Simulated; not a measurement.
Geometry (Å), basis def2-TZVP:
```xyz
2

Sn     0.00000     0.00000    -1.41351
I      0.00000     0.00000     1.33350
```

Output of a run of the program:

```
WARN dft: RAYON_NUM_THREADS=1 ignored (pool sized by the plan → 1); use --threads N
Functional definition: SVWN5
integrals: 0.03 GiB planned
755 factors; their error is unknown
mean field: 0.28 GiB planned
mean field evaluation 1: about -13912.9579 eV, gradient 8.8e0 eV
mean field evaluation 2: about -13910.9087 eV, gradient 1.9e1 eV
mean field evaluation 4: about -13913.3259 eV, gradient 3.2e0 eV
mean field evaluation 8: about -13913.3612 eV, gradient 1.8e0 eV
mean field evaluation 16: about -13913.3755 eV, gradient 2.2e-5 eV
mean field evaluation 32: about -13906.8474 eV, gradient 1.5e1 eV
mean field evaluation 64: about -13908.8792 eV, gradient 2.6e-3 eV
mean field evaluation 96: about -13913.3755 eV, gradient 8.3e-5 eV
mean field -13913.37549284 eV, -511.3071185372 hartree, gradient 8.3e-5 eV, S^2 0.751994; 6 other end points of the search recorded, 0 dependent functions left out
the calculation of the forces begins
reference -13913.37552057 eV, -511.3071195562 hartree; 24, 23 occupied and 76, 77 virtual orbitals, 755 factors
relax step   1: F+E_penalty+E_count = -13913.37549284 eV  Δ(F+E_penalty+E_count) = +0.000e0 eV  max|allowed force component| = 5.075e-1 eV/Å  Δτ_max = 0.0000 Å  (242 SCF iters, accepted)
these checks for a lower state are left out or cut short: starts, cluster_reference, orbital_swaps, neighbouring_geometries, increment
integrals: 0.03 GiB planned
755 factors; their error is unknown
mean field: 0.29 GiB planned
mean field -13913.39126056 eV, -511.3076979904 hartree, gradient 1.2e-5 eV, S^2 0.751777; 0 other end points of the search recorded, 0 dependent functions left out
the calculation of the forces begins
reference -13913.39128813 eV, -511.3076990036 hartree; 24, 23 occupied and 76, 77 virtual orbitals, 755 factors
relax step   2: F+E_penalty+E_count = -13913.39126056 eV  Δ(F+E_penalty+E_count) = -1.577e-2 eV  max|allowed force component| = 1.119e-1 eV/Å  Δτ_max = 0.0371 Å  (31 SCF iters, accepted)
these checks for a lower state are left out or cut short: starts, cluster_reference, orbital_swaps, neighbouring_geometries, increment
integrals: 0.03 GiB planned
755 factors; their error is unknown
mean field: 0.29 GiB planned
mean field -13913.39191485 eV, -511.3077220350 hartree, gradient 2.0e-5 eV, S^2 0.751813; 0 other end points of the search recorded, 0 dependent functions left out
the calculation of the forces begins
reference -13913.39194245 eV, -511.3077230492 hartree; 24, 23 occupied and 76, 77 virtual orbitals, 755 factors
relax step   3: F+E_penalty+E_count = -13913.39191485 eV  Δ(F+E_penalty+E_count) = -6.543e-4 eV  max|allowed force component| = 1.329e-2 eV/Å  Δτ_max = 0.0067 Å  (30 SCF iters, accepted)
these checks for a lower state are left out or cut short: starts, cluster_reference, orbital_swaps, neighbouring_geometries, increment
integrals: 0.03 GiB planned
755 factors; their error is unknown
mean field: 0.29 GiB planned
mean field -13913.39192441 eV, -511.3077223864 hartree, gradient 6.7e-5 eV, S^2 0.751809; 0 other end points of the search recorded, 0 dependent functions left out
the calculation of the forces begins
reference -13913.39195201 eV, -511.3077234005 hartree; 24, 23 occupied and 76, 77 virtual orbitals, 755 factors
relax step   4: F+E_penalty+E_count = -13913.39192441 eV  Δ(F+E_penalty+E_count) = -9.563e-6 eV  max|allowed force component| = 1.499e-3 eV/Å  Δτ_max = 0.0008 Å  (22 SCF iters, accepted)
integrals: 0.03 GiB planned
755 factors; their error is unknown
mean field: 0.29 GiB planned
mean field evaluation 128: about -13913.3800 eV, gradient 1.7e0 eV
mean field evaluation 160: about -13913.3159 eV, gradient 3.4e0 eV
mean field -13913.39192441 eV, -511.3077223864 hartree, gradient 6.7e-5 eV, S^2 0.751809; 5 other end points of the search recorded, 0 dependent functions left out
the calculation of the forces begins
reference -13913.39195201 eV, -511.3077234005 hartree; 24, 23 occupied and 76, 77 virtual orbitals, 755 factors
Total energy: -13913.39195201 eV, -511.3077234005 hartree
Atom 0 at    -0.000000    -0.000000    -1.382287 Å, force     0.000000     0.000000    -0.001499 eV/Å
Atom 1 at     0.000000     0.000000     1.302276 Å, force     0.000000    -0.000000     0.001499 eV/Å
Dipole moment:     0.000000     0.000000    -0.362909 e Å
```

Q: Write an input that produces this run.

A: One answer among several that fit: 
Input:
```yaml
crystal:
  periodic: [false, false, false]
  atoms:
    - {symbol: Sn, position_ang: [-0.00000000, -0.00000000, -1.41351307]}
    - {symbol: I, position_ang: [0.00000000, 0.00000000, 1.33350289]}
basis:
  gaussian:
    orbitals: def2-TZVP
hamiltonian:
  xc: {name: SVWN5}
magnetization: {spin_polarized: true, initial_magnetization: 1}
relax: {f_tol: 0.003, max_steps: 100}
```
